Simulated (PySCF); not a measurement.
A PySCF script (with the pyscf-properties extension) for the NMR shieldings of SMILES C1(P(C(=C)C)C)CC1, C₇H₁₃P, on a PBE0-D3(BJ)/def2-SVP geometry:

```python
import basis_set_exchange as bse
import numpy as np
from pyscf import gto, dft
from pyscf.prop import nmr

atoms = """
C    -2.725681    0.965294   -0.023316
C    -1.765029    0.035583    0.067970
C    -1.953284   -1.360994   -0.452030
P    -0.177793    0.313527    0.948756
C    -0.084038    2.151997    1.044669
C     1.007573    0.008337   -0.415514
C     1.635989   -1.353922   -0.544778
C     2.454780   -0.206360   -0.054306
H    -2.604495    1.983476    0.353621
H    -3.690619    0.727294   -0.484112
H    -1.213096   -1.596690   -1.233734
H    -2.958942   -1.496629   -0.876590
H    -1.811197   -2.103915    0.350163
H     0.929036    2.420627    1.379206
H    -0.794280    2.529333    1.795020
H    -0.284590    2.639091    0.077427
H     0.812999    0.549123   -1.350222
H     1.343387   -2.119317    0.180273
H     1.818501   -1.734166   -1.553419
H     3.210747    0.220396   -0.718638
H     2.722665   -0.187633    1.006717
"""
names = dict.fromkeys(["C", "P", "H"], "pcSseg-1")
basis = {el: gto.basis.parse(bse.get_basis(n, elements=[el], fmt="nwchem")) for el, n in names.items()}
mol = gto.M(atom=atoms, basis=basis, charge=0, verbose=0)
mf = dft.RKS(mol, xc="PBE0")
mf.grids.level = 2
mf.grids.alignment = dft.numint.BLKSIZE   # the property module wants whole blocks of grid points
mf.conv_tol = 1e-9
mf.kernel()

calc = nmr.RKS(mf)   # GIAO
C = mf.mo_coeff
Co = C[:, mf.mo_occ > 0]
resp = mf.gen_response(singlet=True, hermi=2)
def vind(x):   # induced exchange potential for any number of trial vectors
    d = np.einsum("pi,xij,qj->xpq", C, 2 * x.reshape(-1, C.shape[1], Co.shape[1]), Co, optimize=True)
    return np.einsum("xpq,pi,qj->xij", resp(d - d.transpose(0, 2, 1)), C, Co, optimize=True).ravel()
mo1, _ = nmr.rhf.solve_mo1(calc, with_cphf=vind)
sigma = calc.kernel(mo1)
for i, s in enumerate(sigma):   # ppm
    print("%2d %-2s %9.2f" % (i, mol.atom_pure_symbol(i), np.trace(s) / 3))
```

Q: What are the results?

A: 
```
 0 C      63.11
 1 C      23.52
 2 C     158.66
 3 P     337.97
 4 C     172.44
 5 C     172.61
 6 C     177.12
 7 C     179.88
 8 H      26.15
 9 H      25.74
10 H      28.95
11 H      29.37
12 H      29.29
13 H      30.04
14 H      30.14
15 H      30.01
16 H      30.96
17 H      30.75
18 H      30.51
19 H      30.63
20 H      30.98
```

These numbers come from an equivalent density-fitted implementation of the same equations, which agrees with the script to about 0.01 ppm for H and up to a few tenths of a ppm for heavy atoms, so last digits may differ.

Size and cost of the density-fitted run: 208 basis functions, 36 s wall time on 1 thread of an Arm Neoverse V1, shared host; peak memory 0.99 GiB.
